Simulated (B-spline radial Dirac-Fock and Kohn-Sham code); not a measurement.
## How core holes in Fm²⁺ decay

System: the Fm²⁺ ion in the configuration [Rn] 5f12.

Input file task.json (cfg lists n, l and occupation; rrms is the nuclear radius in fm):

```json
{"items": [{
  "Z": 100,
  "q": 2,
  "cfg": [[1, 0, 2], [2, 0, 2], [2, 1, 6], [3, 0, 2], [3, 1, 6], [3, 2, 10], [4, 0, 2], [4, 1, 6], [4, 2, 10], [4, 3, 14], [5, 0, 2], [5, 1, 6], [5, 2, 10], [5, 3, 12], [6, 0, 2], [6, 1, 6]],
  "A": 257,
  "rrms": 5.8852,
  "do": ["binding", "quiet", "decay"],
  "holes": ["K", "L1", "L2", "L3", "M1", "M2", "M3", "M4", "M5", "N1", "N2", "N3", "N4", "N5", "N6", "N7"]
}]}
```

Command: `python xray_run.py task.json out`

Calculated with a B-spline atomic structure program, using independent-particle rates on relativistic LDA orbitals of the hole state (multipoles up to L = 3, Coulomb Auger matrix elements, transition energies from Dirac-Fock).

Partial widths are in eV. Coster-Kronig decay leaves a hole in the same principal shell; its rates are the weakest part of the model, often 1.5 to 2.5 times too large and more for N holes. Holes without an open Auger channel, or with an unreliable SCF state, are not listed.

| hole | radiative | Auger | Coster-Kronig | total | fluorescence yield | lifetime (fs) |
| --- | --- | --- | --- | --- | --- | --- |
| 1s | 127 | 2.42 | 0 | 129 | 0.981 | 0.00510 |
| 2s | 3.79 | 2.36 | 11.3 | 17.5 | 0.217 | 0.0376 |
| 2p1/2 | 6.42 | 3.15 | 2.67 | 12.2 | 0.525 | 0.0537 |
| 2p3/2 | 5.28 | 5.04 | 0 | 10.3 | 0.511 | 0.0638 |
| 3s | 0.196 | 1.86 | 18.4 | 20.5 | 0.00955 | 0.0321 |
| 3p1/2 | 0.205 | 1.95 | 13.8 | 16.0 | 0.0128 | 0.0413 |
| 3p3/2 | 0.231 | 2.93 | 9.02 | 12.2 | 0.0190 | 0.0540 |
| 3d3/2 | 0.320 | 4.06 | 0.463 | 4.84 | 0.0661 | 0.136 |
| 3d5/2 | 0.292 | 4.38 | 0 | 4.68 | 0.0625 | 0.141 |
| 4s | 0.0134 | 0.604 | 15.2 | 15.8 | 0.000848 | 0.0415 |
| 4p1/2 | 0.0160 | 0.648 | 11.7 | 12.4 | 0.00129 | 0.0532 |
| 4p3/2 | 0.0107 | 0.750 | 8.57 | 9.33 | ? | ? |
| 4d3/2 | 0.00756 | 0.895 | 5.30 | 6.20 | 0.00122 | 0.106 |
| 4d5/2 | 0.00588 | 1.02 | 5.78 | 6.81 | 0.000863 | 0.0966 |

Task: What are the fluorescence yield and the lifetime of the 4p3/2 hole?

Result: The yield is the radiative width over the total, 0.00115, and the lifetime is ħ/Γ = 0.0706 fs.
